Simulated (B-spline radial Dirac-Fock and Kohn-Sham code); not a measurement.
In the model described below, an M3 (3p3/2) vacancy in the Fr⁺ ion in the configuration [Xe] 4f14 5d10 6s2 6p6, lives for 0.057 fs, which corresponds to a natural width of 11.6 eV. Out of 1000 such holes, about 8.4 decay by emitting a photon, 809 by a Coster-Kronig transition that moves the hole within the M shell, and the rest by ordinary Auger emission. The strongest X-ray line is Mγ (M3-N5) at 3091.5 eV, with 57 % of the radiative rate. The strongest electron group is M3-M5N7 near 363 eV, with 27 % of the non-radiative rate. The Coster-Kronig yields by final subshell (the deeper hole where both stay in the shell) are M4 0.068, M5 0.741. Independent-particle models tend to overestimate Coster-Kronig rates.

The computed values come from a radial atomic solver: independent-particle rates on relativistic LDA orbitals of the hole state (multipoles up to L = 3, Coulomb Auger matrix elements, transition energies from Dirac-Fock).
